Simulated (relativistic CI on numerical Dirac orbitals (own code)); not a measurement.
**One change at a time: Lr LXII**

Base calculation: Dirac-Coulomb-Breit CI, separate exchange-only KLI orbitals for each configuration, a model potential for QED, unscaled Slater integrals.

CI space (outside the closed core [Ar] 3d10): 4s²4p⁶4d⁶, 4s²4p⁶4d⁵4f, 4s²4p⁵4d⁷, 4s²4p⁴4d⁸, 4s4p⁶4d⁷, 4s4p⁶4d⁶4f, 4p⁶4d⁸, 4s²4p⁶4d⁵5s, 4s4p⁵4d⁸, 4s²4p⁶4d⁵5d, 4s²4p⁴4d⁷5s, 4s²4p⁶4d⁴5s², 4s²4p⁶4d⁵6s, 4s4p⁶4d⁶5s, 4p⁶4d⁷5s, 4s4p⁶4d⁵5s². Levels of other configurations are missing.

The lowest level and the first level of each name with at least 55 % of one term (blank where a level has no safe partner in the second run):

```csv
Level,Base (eV),Shift (eV)
4s²4p⁶4d⁶ ³F4,0.000,0.000
4s²4p⁶4d⁶ ³P0,17.192,-0.494
4s²4p⁶4d⁶ ³G5,102.958,+1.935
4s²4p⁶4d⁶ ³H6,103.443,+2.213
4s²4p⁶4d⁶ ³P1,116.929,+1.188
4s²4p⁶4d⁶ ³F3,118.008,+1.466
4s²4p⁶4d⁶ ⁵D2,196.774,+2.887
4s²4p⁶4d⁶ ⁵D0,198.153,+2.753
4s²4p⁶4d⁶ ³H5,204.232,+3.537
4s²4p⁶4d⁶ ¹I6,206.807,+3.871
4s²4p⁶4d⁶ ¹S0,243.512,+2.640
4s²4p⁵4d⁷ ³P°0,383.067,+2.364
```

At this charge energies of transitions that change n are usually good to better than 1 %, and those within a shell (Δn = 0) to a few per cent.

**Question.** One thing was changed in a second run, which moved the levels as shown. Which?
A. configuration mixing switched off
B. Breit term removed
C. QED terms removed
D. only the first configuration

**Answer.** B. Breit term removed. The Breit term mainly narrows fine-structure intervals, so removing it widens them.

LS names give the leading component of a level, which can be under half, so a name can repeat, a term be missing and a line seem to break the LS rules.

Of two timed runs behind this, the shorter took 1.4 s of wall time and the longer 1.8 s, on one thread (processor not recorded).
